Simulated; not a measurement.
The numbers below are computed, except where a source is named.
Species: H. Configuration: 1s1 (the NIST ground configuration).

Code: a radial shooting solver on a logarithmic mesh with Libxc functionals. Model: Dirac Kohn-Sham, PBEsol, spin-unpolarised, spherical densities, finite nucleus; Gaussian nuclear charge, rms radius 0.8783 fm.

Energy parts (eV):
part                   energy
total                 -12.242
kinetic                11.860
electron-nucleus      -25.381
Hartree                 7.800
exchange-correlation   -6.522

Orbitals (lengths in bohr, moments of r in powers of bohr; <r^-3> diverges for s and p1/2):
1s1/2: occ. 1; eigenvalue (eV) -6.3320; <r^2> 3.726

The highest occupied level is 1s1/2 at -6.332 eV. The electron density at the nucleus is 0.2817 e/bohr^3. Summed over all electrons, <r^2> = 3.726 bohr^2, which gives a Langevin (diamagnetic) susceptibility term of -2.95 x 10^-6 cm^3/mol.

The calculation behind this needed 0.04 s of wall time on one thread (processor not recorded).
